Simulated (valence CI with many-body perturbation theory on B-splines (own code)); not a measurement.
Results of a calculation; reference values are marked as such.
**Bk LVII in three bases**

Method: valence CI with perturbative core correlation (CI+MBPT): five valence electrons over a frozen Dirac-Fock core [Kr], a basis of 7 s, 7 p, 8 d, 6 f, 4 g, 1 h functions for each j, with the one-electron correlation potential Σ1, the two-electron term Σ2, the three-electron term Σ3, Breit, model QED; selected CI, second order for the rest, scaled by the run's own slope (own B-spline code, finite nucleus).

No measured spectrum was set against this ion. As an estimate, large intervals hold to a few tenths of a per cent, small ones and those within an open d or f shell to about a per cent. Among the levels kept, up to 350 cm⁻¹ of a level comes from second order outside the variational space, and about a tenth of that is noise between levels of different J, which matters for small intervals. The list stops below the first excitations out of the core. Only levels of the ground parity were solved; by the run's estimate the other parity begins above the list, which can be wrong where configurations are misplaced.

The reference run has the lowest level (4d3/2^4 4d5/2) J=5/2 and an ionisation energy of 3471.49 eV. Its largest variational space holds 20000 state functions.

Levels are named by their leading jj configuration (3d3/2^4 stands for four electrons in 3d with j = 3/2), which in mixed levels can hold well under half, so a name can repeat and another be missing. Letters in brackets count levels of one name in rising energy.

Changed runs:
A. basis 6 s, 6 p, 5 d, 5 f, 1 g
B. basis 5 s, 5 p, 4 d, 4 f

Excitation energies of the reference run in cm⁻¹, and shifts in cm⁻¹:

| Level | Reference | A | B |
| --- | --- | --- | --- |
| (4d3/2^3 4d5/2^2) J=5/2 [a] | 545515 | -293 | -739 |
| (4d3/2^3 4d5/2^2) J=7/2 [a] | 597551 | -136 | +99 |
| (4d3/2^3 4d5/2^2) J=3/2 [a] | 605914 | -115 | +72 |
| (4d3/2^3 4d5/2^2) J=11/2 | 608252 | -31 | +104 |
| (4d3/2^3 4d5/2^2) J=9/2 | 631602 | -65 | +556 |
| (4d3/2^3 4d5/2^2) J=5/2 [b] | 649412 | -21 | +953 |
| (4d3/2^3 4d5/2^2) J=7/2 [b] | 667356 | +18 | +1027 |
| (4d3/2^3 4d5/2^2) J=1/2 | 670480 | -15 | +1117 |
| (4d3/2^3 4d5/2^2) J=3/2 [b] | 753817 | +159 | +1698 |
| (4d3/2^2 4d5/2^3) J=5/2 [a] | 1136460 | -377 | -857 |
| (4d3/2^2 4d5/2^3) J=7/2 [a] | 1179360 | -285 | -130 |
| (4d3/2^2 4d5/2^3) J=11/2 | 1185380 | -188 | -174 |
| Ionisation energy (eV) | 3471.49 | -0.08 | -0.22 |

Cost: 3 timed runs behind this needed 38 to 92 s of wall time each, on one thread of Arm Neoverse V2. The hosts were shared with other jobs.
